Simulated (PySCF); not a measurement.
Geometries of 2 isomers of C4H5F3, from PySCF 2.14.0, PBE0-D3(BJ)/def2-SVP geometry optimisation, gas phase. One conformer each, no zero-point energy, no frequencies.

Question: Which isomer lies lower at this level?
A.
```xyz
12
angstrom
F      1.213   -0.212    1.532
C      1.319   -0.501    0.227
F      2.388    0.153   -0.240
F      1.586   -1.809    0.129
C      0.083   -0.138   -0.527
C     -1.256   -0.276    0.131
C     -0.691    1.083   -0.138
H      0.167   -0.385   -1.589
H     -1.275   -0.621    1.168
H     -2.081   -0.638   -0.487
H     -0.327    1.657    0.718
H     -1.119    1.685   -0.943
```
B.
```xyz
12
angstrom
C      1.296    0.550   -0.524
C      0.329   -0.320    0.212
F      0.935   -1.287    0.949
C     -1.019   -0.713   -0.382
C     -0.938    0.210    0.779
F     -1.343   -0.209    1.976
F     -1.235    1.505    0.609
H      2.000    1.011    0.183
H      0.768    1.350   -1.059
H      1.866   -0.048   -1.251
H     -1.294   -0.307   -1.358
H     -1.355   -1.729   -0.160
```

Answer: A. That is `FC(F)(F)C1CC1`, 22.0 kcal/mol below the other.

```
          SMILES                         atoms numbered as above      E (Eh)  relative (kcal/mol)  relative (kJ/mol)  dipole (D)
   FC(F)(F)C1CC1  [F:1][C:2]([F:3])([F:4])[CH:5]1[CH2:6][CH2:7]1  -454.15461                  0.0                0.0        2.32
C[C@]1(F)CC1(F)F  [CH3:1][C@:2]1([F:3])[CH2:4][C:5]1([F:6])[F:7]  -454.11955                 22.0               92.0        2.24
```

Time and hardware: of two timed runs behind this (PBE0-D3(BJ)/def2-SVP geometry optimisation; inputs of 12 atoms), the shorter needed 35 s of wall time and the longer 66 s, on one thread (processor not recorded).
